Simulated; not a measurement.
Values are calculated unless marked as measured or tabulated.
All-electron atom: Tc12+ in [Ar] 3d10 4s2 4p1 (the NIST ground configuration).

Level of theory: Dirac Kohn-Sham, PBE, spin-unpolarised, spherical densities, finite nucleus; open shells fill j = l - 1/2 first; Fermi nuclear charge, rms radius 4.4112 fm (a radial shooting solver on a logarithmic mesh with Libxc functionals).

Energy parts (eV):
total: -115353.511
kinetic: 119879.765
electron-nucleus: -271030.671
Hartree: 39079.235
exchange-correlation: -3281.840

Orbitals (lengths in bohr, moments of r in powers of bohr; r(max) is where P^2 peaks; r(90%) holds 90 % of the orbital's charge):
| orbital | occ. | eigenvalue (eV) | r(90%) | r(max) |
|---|---|---|---|---|
| 1s1/2 | 2 | -21109.06 | 0.0614 | 0.02228 |
| 2s1/2 | 2 | -3222.010 | 0.231 | 0.1262 |
| 2p1/2 | 2 | -2991.187 | 0.208 | 0.09810 |
| 2p3/2 | 4 | -2872.752 | 0.214 | 0.1020 |
| 3s1/2 | 2 | -756.3231 | 0.609 | 0.3713 |
| 3p1/2 | 2 | -667.4696 | 0.612 | 0.3580 |
| 3p3/2 | 4 | -647.3503 | 0.627 | 0.3673 |
| 3d3/2 | 4 | -490.5057 | 0.620 | 0.3075 |
| 3d5/2 | 6 | -486.5881 | 0.625 | 0.3102 |
| 4s1/2 | 2 | -281.1264 | 1.34 | 0.8936 |
| 4p1/2 | 1 | -251.2581 | 1.41 | 0.9239 |
| 4p3/2 | 0 | -246.8480 | 1.43 | 0.9416 |

The highest occupied level is 4p1/2 at -251.26 eV. The electron density at the nucleus is 1.003e+05 e/bohr^3.

Cost: the calculation behind this needed 0.08 s on one thread (processor not recorded).
